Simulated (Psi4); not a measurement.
Here is a job for Psi4.
```
memory 2 GB

molecule mol {
0 1
  N    -1.056416    0.213853    0.113341
  C     0.276176    0.307087   -0.056888
  O     1.031667   -0.626746   -0.079306
  H    -1.466593   -0.698964    0.232128
  H    -1.656729    1.017991    0.126490
  H     0.607847    1.355447   -0.176236
}

set basis def2-svp
set reference rhf
set freeze_core true
set mp2_type conv
set scf_type pk
set puream true
set d_convergence 1e-8

energy('ccsd(t)')
print_variables()
```

Estimate the total energy that Psi4 with CCSD(T)/def2-SVP returns for this input.

-169.3210 Eh

Estimate the number of basis functions that CCSD(T)/def2-SVP returns for this input.

57

Estimate the nuclear repulsion energy that CCSD(T)/def2-SVP returns for this input.

71.7376 Eh

Predict the coupled-cluster correlation energy (without the perturbative part) from CCSD(T)/def2-SVP.

-0.4990 Eh

Predict the MP2 correlation energy from CCSD(T)/def2-SVP.

-0.4805 Eh
